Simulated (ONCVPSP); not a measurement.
LDA (Perdew-Zunger) ONCV dataset for Cr, non-relativistic all-electron reference.

The input file (ONCVPSP 4.0.1):

```
# ATOM AND REFERENCE CONFIGURATION
# atsym  z   nc   nv     iexc    psfile
  Cr 24.00    5    2        3      upf
#
#   n    l    f
    1    0    2.00
    2    0    2.00
    2    1    6.00
    3    0    2.00
    3    1    6.00
    3    2    5.50
    4    0    0.50
#
# PSEUDOPOTENTIAL AND OPTIMIZATION
# lmax
    2
#
#   l,   rc,      ep,       ncon, nbas, qcut
    0    2.70    0.00    3    7    2.30
    1    2.15    0.33    3    6    4.60
    2    1.40    0.00    4    8    9.60
#
# LOCAL POTENTIAL
# lloc, lpopt,  rc(5),   dvloc0
    4    1    0.90   -1.00
#
# VANDERBILT-KLEINMAN-BYLANDER PROJECTORs
# l, nproj, debl
    0    2    3.20
    1    1    3.50
    2    3    2.20
#
# MODEL CORE CHARGE
# icmod, fcfact, rcfact
    1    0.30    0.00
#
# LOG DERIVATIVE ANALYSIS
# epsh1, epsh2, depsh
   -2.00    5.00    0.02
#
# OUTPUT GRID
# rlmax, drl
    6.00    0.01
#
# TEST CONFIGURATIONS
# ncnf
    4
# nvcnf
#   n    l    f
    2
    3    2    5.00
    4    0    1.00
#
    2
    3    2    5.00
    4    0    0.00
#
    2
    3    2    4.00
    4    0    0.00
#
    2
    3    2    6.00
    4    0    0.00
#
```

Command:

```bash
oncvpspnr.x < Cr.dat > Cr.out
```

Resulting log (shortened: citation, most of the input echo, consistency checks and plot data are left out):

```
[... start of the log left out ...]
   2   1  6.0000  -20.52699728
   3   0  2.0000   -2.64899976
   3   1  6.0000   -1.65414793
   3   2  5.0000   -0.11815047   -0.11911237   -9.62D-04
   4   0  1.0000   -0.15077645   -0.15017430    6.02D-04

    Total energies and differences
      AE_ref= -1.04199355D+03  AE_tst= -1.04201687D+03  dif= -2.33D-02
      PS_ref= -9.98324869D+00  PS_tst= -1.00063050D+01  dif= -2.31D-02
      PSP excitation error= -2.71D-04

Test configuration 2

   n   l     f        eae           eps        diff
   1   0  2.0000 -214.14251760
   2   0  2.0000  -24.36501792
   2   1  6.0000  -20.77880307
   3   0  2.0000   -2.90820186
   3   1  6.0000   -1.91447371
   3   2  5.0000   -0.37556571   -0.37625324   -6.88D-04

    Total energies and differences
      AE_ref= -1.04199355D+03  AE_tst= -1.04175908D+03  dif=  2.34D-01
      PS_ref= -9.98324869D+00  PS_tst= -9.74868542D+00  dif=  2.35D-01
      PSP excitation error= -9.54D-05

Test configuration 3

psatom: WARNING lschvkbb convergence error n,l,iter=   3   2   3
ea(ii),et,emin,emax -7.997694E-02 -8.797463E-02 -8.797463E-02 -8.797463E-02
run_config: WARNING for fully non-local PS atom, stg. 1
 WARNING no output for configuration 4

Test configuration 4

sratom123: lschfb convergence ERROR n,l,iter=   3   2   4
```

oncvpspnr.x prints “scalar-relativistic version” in its banner although the run is non-relativistic.

The run stopped because the all-electron bound-state solver failed for one shell.

The run took about 2.6 s on one core of a shared server CPU.
